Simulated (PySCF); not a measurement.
Which level of theory gave which numbers?

C3H5N3Si.
InChI=1S/C3H5N3Si/c7-3-1-5-6-2-4-3/h1-2H,7H3

The closed-shell ground state was solved 6 times with PySCF (density fitting, gas phase), always in the pcSseg-1 basis (151 functions), with these functionals: B97-2, CAM-B3LYP, HF, KT2, PBE and mPW1PW91. Isolated species at its PBE0-D3(BJ)/def2-SVP geometry, gas phase.

```tsv
row	total energy (Eh)	HOMO (eV)	LUMO (eV)	dipole (D)
P	-570.4947	-5.36	-3.28	2.61
Q	-568.6633	-10.93	1.46	2.92
R	-570.8397	-8.40	-1.18	2.81
S	-578.2605	-5.59	-3.19	2.63
T	-570.9034	-7.02	-2.37	2.77
U	-570.8759	-6.69	-2.41	2.73
```

Problem. Which functional belongs to which row?

Solution. P = PBE, Q = HF, R = CAM-B3LYP, S = KT2, T = mPW1PW91, U = B97-2. By rising HOMO–LUMO gap: PBE (GGA) 2.08 eV; KT2 (GGA) 2.40 eV; B97-2 (global hybrid, 21 % exact exchange) 4.28 eV; mPW1PW91 (global hybrid, 25 % exact exchange) 4.65 eV; CAM-B3LYP (range-separated hybrid) 7.22 eV; HF (all exact exchange) 12.39 eV. Total energies of different functionals aren't bounds to one another; each is stationary for its own functional.

Run times: 6 timed runs behind this (inputs of 12 atoms) needed 6.7 to 18 s of wall time each (median 15 s), on one thread of Arm Neoverse V2. Among them: HF/pcSseg-1 NMR shielding, 6.7 s; PBE/pcSseg-1 NMR shielding, 18 s. The times give a sense of scale, and aren't a controlled comparison. The hosts were shared with other jobs, which can slow a run.
